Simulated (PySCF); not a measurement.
PySCF job for Al(H)(Cl)2(MeCN) (C2H4AlCl2N), SMILES CC#N.[Cl][AlH][Cl] (of its parts, which are bonded in the computed structure), neutral, multiplicity 1, M06-2X/def2-TZVP. Geometry: B3LYP-D3(BJ)/def2-SVP. The structure was generated by enumeration; whether it is a known compound was not checked.

```python
import numpy as np
from pyscf import gto, scf, dft, lo
from pyscf.data import radii
from pyscf.prop.polarizability import rks as pol

mol = gto.M(
    atom='''
    Al    0.61752756   -0.85106618   -0.11174969
    H     1.88512079   -1.14364047   -0.99790977
    Cl    0.90994727   -0.59325527    1.98994910
    Cl   -1.22125724   -1.79127233   -0.66310882
    C    -0.51588235    3.50154738   -1.16680564
    C    -0.13515963    2.13663181   -0.85622524
    N     0.16103207    1.05232038   -0.60448335
    H    -1.56034515    3.52329999   -1.51281264
    H     0.13741804    3.90000661   -1.95749255
    H    -0.41875535    4.12584567   -0.26575511
    ''',
    basis='def2-TZVP',
    charge=0,
    spin=0,
    max_memory=1600,
    verbose=4,
)
mf = dft.RKS(mol, xc='m06-2x').density_fit(auxbasis='def2-universal-jkfit')
mf.grids.level = 4
mf.conv_tol = 1e-10
mf.max_cycle = 100
mf.kernel()
mf.analyze()

# [left out here: the lines that compute and print the populations, bond orders and multipoles]
```

Program output:

```
PySCF version 2.14.0

[INPUT] verbose = 4
[INPUT] num. atoms = 10
[INPUT] num. electrons = 70
[INPUT] charge = 0
[INPUT] spin (= nelec alpha-beta = 2S) = 0
[INPUT] symmetry False subgroup None
[INPUT] Mole.unit = angstrom
[INPUT] Symbol           X                Y                Z      unit          X                Y                Z       unit  Magmom
[INPUT]  1 Al     0.617527560000  -0.851066180000  -0.111749690000 AA    1.166957962771  -1.608281994080  -0.211176308605 Bohr   0.0
[INPUT]  2 H      1.885120790000  -1.143640470000  -0.997909770000 AA    3.562362004824  -2.161167273269  -1.885776162328 Bohr   0.0
[INPUT]  3 Cl     0.909947270000  -0.593255270000   1.989949100000 AA    1.719551128096  -1.121089982255   3.760458800825 Bohr   0.0
[INPUT]  4 Cl    -1.221257240000  -1.791272330000  -0.663108820000 AA   -2.307841711242  -3.385014118212  -1.253094060584 Bohr   0.0
[INPUT]  5 C     -0.515882350000   3.501547380000  -1.166805640000 AA   -0.974876353997   6.616965560388  -2.204943100198 Bohr   0.0
[INPUT]  6 C     -0.135159630000   2.136631810000  -0.856225240000 AA   -0.255414683798   4.037648949934  -1.618031204540 Bohr   0.0
[INPUT]  7 N      0.161032070000   1.052320380000  -0.604483350000 AA    0.304306509572   1.988597313498  -1.142307978360 Bohr   0.0
[INPUT]  8 H     -1.560345150000   3.523299990000  -1.512812640000 AA   -2.948624993293   6.658072035783  -2.858801567380 Bohr   0.0
[INPUT]  9 H      0.137418040000   3.900006610000  -1.957492550000 AA    0.259682460175   7.369944376893  -3.699124810376 Bohr   0.0
[INPUT] 10 H     -0.418755350000   4.125845670000  -0.265755110000 AA   -0.791332924696   7.796718348523  -0.502204374104 Bohr   0.0

nuclear repulsion = 369.052558637134
number of shells = 88
number of NR pGTOs = 359
number of NR cGTOs = 228
basis = def2-TZVP
ecp = {}


[settings echo left out]
init E= -1296.76472512188
  HOMO = -0.35679048628264  LUMO = -0.0259759128492712  gap/eV = 9.00192
cycle= 1 E= -1296.26564793148  delta_E= 0.499  |g|= 0.488  |ddm|= 2.52
  HOMO = -0.287967758164034  LUMO = -0.0499822442933156  gap/eV = 6.47592
cycle= 2 E= -1296.23937739631  delta_E= 0.0263  |g|= 0.701  |ddm|= 0.884
  HOMO = -0.328415389292813  LUMO = -0.027648338686303  gap/eV = 8.18429
cycle= 3 E= -1296.3363741899  delta_E= -0.097  |g|= 0.129  |ddm|= 0.378
  HOMO = -0.33484282350051  LUMO = -0.0129004620648628  gap/eV = 8.76050
cycle= 4 E= -1296.33956765778  delta_E= -0.00319  |g|= 0.0521  |ddm|= 0.119
  HOMO = -0.338294206628862  LUMO = -0.0126682891688638  gap/eV = 8.86073
cycle= 5 E= -1296.34013843742  delta_E= -0.000571  |g|= 0.00483  |ddm|= 0.0375
  HOMO = -0.337640878708758  LUMO = -0.0123695321781685  gap/eV = 8.85108
cycle= 6 E= -1296.34014447726  delta_E= -6.04e-06  |g|= 0.00242  |ddm|= 0.007
  HOMO = -0.337856094759102  LUMO = -0.0123897627968509  gap/eV = 8.85639
cycle= 7 E= -1296.34014595748  delta_E= -1.48e-06  |g|= 0.000367  |ddm|= 0.00209
  HOMO = -0.337852805555738  LUMO = -0.0124289509063985  gap/eV = 8.85523
cycle= 8 E= -1296.34014598986  delta_E= -3.24e-08  |g|= 9.99e-05  |ddm|= 0.000431
  HOMO = -0.337854339647063  LUMO = -0.0124095300522413  gap/eV = 8.85580
cycle= 9 E= -1296.34014599202  delta_E= -2.16e-09  |g|= 2.66e-05  |ddm|= 9.01e-05
  HOMO = -0.337856386914684  LUMO = -0.012411700426285  gap/eV = 8.85580
cycle= 10 E= -1296.3401459922  delta_E= -1.73e-10  |g|= 5.05e-06  |ddm|= 2.82e-05
  HOMO = -0.337856284096596  LUMO = -0.0124116183686291  gap/eV = 8.85580
cycle= 11 E= -1296.3401459922  delta_E= -5.68e-12  |g|= 1.3e-06  |ddm|= 5.15e-06
  HOMO = -0.337856300347922  LUMO = -0.012411442534157  gap/eV = 8.85581
Extra cycle  E= -1296.3401459922  delta_E= -6.82e-13  |g|= 9.89e-07  |ddm|= 1.82e-06
converged SCF energy = -1296.3401459922
**** SCF Summaries ****
Total Energy =                       -1296.340145992202906
Nuclear Repulsion Energy =             369.052558637133927
One-electron Energy =                -2523.481849696224344
Two-electron Energy =                  858.089145066887568
Two-electron Coulomb Energy =          952.483467185480436
DFT Exchange-Correlation Energy =      -94.394322118592854
HOMO-LUMO gap [eV] =                     8.855805654194372
**** MO energy ****
MO #1   energy= -102.589135099401  occ= 2
MO #2   energy= -102.589124128292  occ= 2
MO #3   energy= -56.8595201691078  occ= 2
MO #4   energy= -14.8411478440798  occ= 2
MO #5   energy= -10.6790677896043  occ= 2
MO #6   energy= -10.6439249971923  occ= 2
MO #7   energy= -9.75358270188188  occ= 2
MO #8   energy= -9.7535738484849   occ= 2
MO #9   energy= -7.47333131384181  occ= 2
MO #10  energy= -7.47332153254829  occ= 2
MO #11  energy= -7.47166529106624  occ= 2
MO #12  energy= -7.47165550586936  occ= 2
MO #13  energy= -7.47152850973211  occ= 2
MO #14  energy= -7.47151982315636  occ= 2
MO #15  energy= -4.38663262917096  occ= 2
MO #16  energy= -2.89222132306061  occ= 2
MO #17  energy= -2.89050369244938  occ= 2
MO #18  energy= -2.88861030109718  occ= 2
MO #19  energy= -1.10815967367484  occ= 2
[...]
pop of  2 Cl 4py          0.00073
pop of  2 Cl 4pz          0.00062
pop of  2 Cl 5px          0.00008
pop of  2 Cl 5py          0.00008
pop of  2 Cl 5pz          0.00047
pop of  2 Cl 6px          0.00011
pop of  2 Cl 6py          0.00005
pop of  2 Cl 6pz          0.00006
pop of  2 Cl 3dxy         0.00008
pop of  2 Cl 3dyz         0.00294
pop of  2 Cl 3dz^2        0.00890
pop of  2 Cl 3dxz         0.00277
pop of  2 Cl 3dx2-y2      0.00013
pop of  2 Cl 4dxy         0.00001
pop of  2 Cl 4dyz         0.00026
pop of  2 Cl 4dz^2        0.00060
pop of  2 Cl 4dxz         0.00029
pop of  2 Cl 4dx2-y2      0.00003
pop of  2 Cl 4f-3         0.00000
pop of  2 Cl 4f-2         0.00002
pop of  2 Cl 4f-1         0.00025
pop of  2 Cl 4f+0         0.00066
pop of  2 Cl 4f+1         0.00026
pop of  2 Cl 4f+2         0.00002
pop of  2 Cl 4f+3         0.00000
pop of  3 Cl 1s           1.99999
pop of  3 Cl 2s           1.99975
pop of  3 Cl 3s           1.83312
pop of  3 Cl 4s           0.00089
pop of  3 Cl 5s           0.00023
pop of  3 Cl 2px          1.99998
pop of  3 Cl 2py          1.99998
pop of  3 Cl 2pz          1.99998
pop of  3 Cl 3px          1.75844
pop of  3 Cl 3py          1.87906
pop of  3 Cl 3pz          1.90686
pop of  3 Cl 4px          0.00097
pop of  3 Cl 4py          0.00069
pop of  3 Cl 4pz          0.00123
pop of  3 Cl 5px          0.00037
pop of  3 Cl 5py          0.00015
pop of  3 Cl 5pz          0.00010
pop of  3 Cl 6px          0.00008
pop of  3 Cl 6py          0.00005
pop of  3 Cl 6pz          0.00010
pop of  3 Cl 3dxy         0.00511
pop of  3 Cl 3dyz         0.00100
pop of  3 Cl 3dz^2        0.00205
pop of  3 Cl 3dxz         0.00291
pop of  3 Cl 3dx2-y2      0.00375
pop of  3 Cl 4dxy         0.00037
pop of  3 Cl 4dyz         0.00011
pop of  3 Cl 4dz^2        0.00018
pop of  3 Cl 4dxz         0.00024
pop of  3 Cl 4dx2-y2      0.00030
pop of  3 Cl 4f-3         0.00039
pop of  3 Cl 4f-2         0.00017
pop of  3 Cl 4f-1         0.00005
pop of  3 Cl 4f+0         0.00014
pop of  3 Cl 4f+1         0.00017
pop of  3 Cl 4f+2         0.00011
pop of  3 Cl 4f+3         0.00018
pop of  4 C 1s            1.99995
pop of  4 C 2s            1.01358
pop of  4 C 3s            0.00279
pop of  4 C 4s            0.00201
pop of  4 C 5s            0.00013
pop of  4 C 2px           1.15390
pop of  4 C 2py           0.99762
pop of  4 C 2pz           1.15837
pop of  4 C 3px           0.00315
pop of  4 C 3py           0.00505
pop of  4 C 3pz           0.00311
pop of  4 C 4px           0.00072
pop of  4 C 4py           0.00138
pop of  4 C 4pz           0.00070
pop of  4 C 3dxy          0.00058
pop of  4 C 3dyz          0.00065
pop of  4 C 3dz^2         0.00144
pop of  4 C 3dxz          0.00137
pop of  4 C 3dx2-y2       0.00177
pop of  4 C 4dxy          0.00011
pop of  4 C 4dyz          0.00026
pop of  4 C 4dz^2         0.00003
pop of  4 C 4dxz          0.00008
pop of  4 C 4dx2-y2       0.00014
pop of  4 C 4f-3          0.00015
pop of  4 C 4f-2          0.00013
pop of  4 C 4f-1          0.00061
pop of  4 C 4f+0          0.00010
pop of  4 C 4f+1          0.00022
pop of  4 C 4f+2          0.00070
pop of  4 C 4f+3          0.00039
pop of  5 C 1s            1.99994
pop of  5 C 2s            0.94768
pop of  5 C 3s            0.00760
pop of  5 C 4s            0.00083
pop of  5 C 5s            0.00032
pop of  5 C 2px           0.87834
pop of  5 C 2py           1.01097
pop of  5 C 2pz           0.87584
pop of  5 C 3px           0.00331
pop of  5 C 3py           0.00744
pop of  5 C 3pz           0.00311
pop of  5 C 4px           0.00036
pop of  5 C 4py           0.00099
pop of  5 C 4pz           0.00037
pop of  5 C 3dxy          0.00173
pop of  5 C 3dyz          0.00189
pop of  5 C 3dz^2         0.00067
pop of  5 C 3dxz          0.00027
pop of  5 C 3dx2-y2       0.00190
pop of  5 C 4dxy          0.00031
pop of  5 C 4dyz          0.00028
pop of  5 C 4dz^2         0.00010
pop of  5 C 4dxz          0.00005
pop of  5 C 4dx2-y2       0.00017
pop of  5 C 4f-3          0.00125
pop of  5 C 4f-2          0.00029
pop of  5 C 4f-1          0.00088
pop of  5 C 4f+0          0.00047
pop of  5 C 4f+1          0.00009
pop of  5 C 4f+2          0.00066
pop of  5 C 4f+3          0.00129
pop of  6 N 1s            1.99996
pop of  6 N 2s            1.38767
pop of  6 N 3s            0.00828
pop of  6 N 4s            0.00088
pop of  6 N 5s            0.00024
pop of  6 N 2px           1.17694
pop of  6 N 2py           1.36632
pop of  6 N 2pz           1.17215
pop of  6 N 3px           0.00111
pop of  6 N 3py           0.00264
pop of  6 N 3pz           0.00108
pop of  6 N 4px           0.00022
pop of  6 N 4py           0.00081
pop of  6 N 4pz           0.00025
pop of  6 N 3dxy          0.00245
pop of  6 N 3dyz          0.00212
pop of  6 N 3dz^2         0.00146
pop of  6 N 3dxz          0.00030
pop of  6 N 3dx2-y2       0.00348
pop of  6 N 4dxy          0.00016
pop of  6 N 4dyz          0.00016
pop of  6 N 4dz^2         0.00010
pop of  6 N 4dxz          0.00005
pop of  6 N 4dx2-y2       0.00020
pop of  6 N 4f-3          0.00057
pop of  6 N 4f-2          0.00013
pop of  6 N 4f-1          0.00040
pop of  6 N 4f+0          0.00022
pop of  6 N 4f+1          0.00004
pop of  6 N 4f+2          0.00031
pop of  6 N 4f+3          0.00057
pop of  7 H 1s            0.81263
pop of  7 H 2s            0.00572
pop of  7 H 3s            0.00304
pop of  7 H 2px           0.00068
pop of  7 H 2py           0.00005
pop of  7 H 2pz           0.00009
pop of  8 H 1s            0.81476
pop of  8 H 2s            0.00564
pop of  8 H 3s            0.00301
pop of  8 H 2px           0.00021
pop of  8 H 2py           0.00021
pop of  8 H 2pz           0.00039
pop of  9 H 1s            0.81276
pop of  9 H 2s            0.00572
pop of  9 H 3s            0.00304
pop of  9 H 2px           0.00001
pop of  9 H 2py           0.00038
pop of  9 H 2pz           0.00043
 [note: PySCF takes these on meta-Lowdin orbitals]
 ** Mulliken atomic charges  **
charge of    0Al =      0.67072
charge of    1H =     -0.17162
charge of    2Cl =     -0.39922
charge of    3Cl =     -0.39924
charge of    4C =     -0.35118
charge of    5C =      0.25060
charge of    6N =     -0.13129
charge of    7H =      0.17780
charge of    8H =      0.17577
charge of    9H =      0.17766
Dipole moment(X, Y, Z, Debye): -1.00870,  8.98423, -3.24679
Mulliken charges [ 0.3715 -0.126  -0.3123 -0.3123 -0.4011  0.0782  0.0955  0.2034  0.2
  0.2032] spin [0. 0. 0. 0. 0. 0. 0. 0. 0. 0.]
lowdin charges [-0.7896 -0.1181  0.2153  0.2152 -0.2366 -0.051   0.2633  0.1677  0.1662
  0.1676] spin [0. 0. 0. 0. 0. 0. 0. 0. 0. 0.]
meta_lowdin charges [ 0.6707 -0.1716 -0.3992 -0.3992 -0.3512  0.2506 -0.1313  0.1778  0.1758
  0.1777] spin [0. 0. 0. 0. 0. 0. 0. 0. 0. 0.]
IAO charges [ 0.8214 -0.2414 -0.4262 -0.4262 -0.4523  0.283  -0.1831  0.2091  0.2069
  0.209 ] spin [0. 0. 0. 0. 0. 0. 0. 0. 0. 0.]
bond order Al1-H2: Mayer 0.964, Wiberg (Lowdin) 0.934
bond order Al1-Cl3: Mayer 1.114, Wiberg (Lowdin) 1.889
bond order Al1-Cl4: Mayer 1.114, Wiberg (Lowdin) 1.889
bond order Al1-C6: Mayer 0.006, Wiberg (Lowdin) 0.192
bond order C5-C6: Mayer 0.929, Wiberg (Lowdin) 1.392
bond order Al1-N7: Mayer 0.564, Wiberg (Lowdin) 0.785
bond order C5-N7: Mayer 0.037, Wiberg (Lowdin) 0.219
bond order C6-N7: Mayer 2.653, Wiberg (Lowdin) 2.999
bond order C5-H8: Mayer 0.943, Wiberg (Lowdin) 0.860
bond order C6-H8: Mayer -0.009, Wiberg (Lowdin) 0.107
bond order C5-H9: Mayer 0.943, Wiberg (Lowdin) 0.861
bond order C6-H9: Mayer -0.008, Wiberg (Lowdin) 0.107
bond order C5-H10: Mayer 0.943, Wiberg (Lowdin) 0.860
bond order C6-H10: Mayer -0.009, Wiberg (Lowdin) 0.107
dipole / D [-1.0087  8.9842 -3.2468] traceless quadrupole (Buckingham) / D A [[-12.4805  -7.3519  -1.1493]
 [ -7.3519  23.7464 -12.966 ]
 [ -1.1493 -12.966  -11.2659]]
ESP charges [ 0.5729 -0.2071 -0.3232 -0.3216 -0.6494  0.545  -0.3571  0.2472  0.2461
  0.2473]
Isotropic polarizability 76.5378752923
Polarizability anisotropy 18.9777264675
 [note: both in bohr^3. This anisotropy is taken from the diagonal elements only, in the input frame; the off-diagonal ones (xy -2.13, xz 5.18, yz -5.16) are left out, so the true, rotation-invariant anisotropy is larger]
```

The run converged.
